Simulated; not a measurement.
Results of a calculation; reference values are marked as such.
Species: Pm I. Configuration: [Xe] 4f5 6s2. Level of theory: Dirac Kohn-Sham, PBE, spin-unpolarised, spherical densities, finite nucleus; open shells are shared between the two j in proportion to 2j + 1; Fermi nuclear charge, rms radius 4.962 fm (a radial shooting solver on a logarithmic mesh with Libxc functionals).

X-ray form factor f0, the Fourier transform of the density (f0(0) = 61):

| sin(theta)/lambda (1/angstrom) | f0 (electrons) |
|---|---|
| 0.05 | 59.561 |
| 0.1 | 56.443 |
| 0.15 | 53.031 |
| 0.2 | 49.624 |
| 0.25 | 46.278 |
| 0.3 | 43.114 |
| 0.4 | 37.638 |
| 0.5 | 33.231 |
| 0.6 | 29.572 |
| 0.8 | 23.828 |
| 1 | 19.880 |
| 1.25 | 16.750 |
| 1.5 | 14.542 |
| 2 | 10.773 |

Cost: the run behind this took 0.32 s (wall time) on one thread (processor not recorded).
